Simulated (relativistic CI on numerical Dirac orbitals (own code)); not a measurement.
Crystal-field levels of Md³⁺, 5f12

Calculated by Dirac-Coulomb-Breit CI, KLI orbitals optimised for each configuration, model QED (radiative potential, 1s self-energy scaled to tabulated hydrogen-like ionisation energies), valence Slater integrals scaled by 0.75, one configuration in a parametric crystal field (own radial code).

Field parameters in Wybourne normalisation; cubic f-shell fields have B⁴₄ = √(5/14) B⁴₀ and B⁶₄ = −√(7/2) B⁶₀. The field is a parameter set, without covalency.

S is read from ⟨S²⟩ = S(S + 1).

Levels (cm⁻¹, degeneracy): 0 (1), 453 (3), 884 (3), 1382 (1), 2071 (3), 2133 (2), 3703 (3), 4938 (2), 5205 (3), 5463 (1), 12894 (2), 14621 (3).

Q: Which field gives this pattern?
A. Oh, B40 = 5820, B60 = 1000 cm⁻¹
B. Oh, B40 = 7330, B60 = 530 cm⁻¹
C. Oh, B40 = -6370, B60 = 1400 cm⁻¹
D. Oh, B40 = 6120, B60 = 1990 cm⁻¹

A: A. Oh, B40 = 5820, B60 = 1000 cm⁻¹, ground level with S = 0.97.
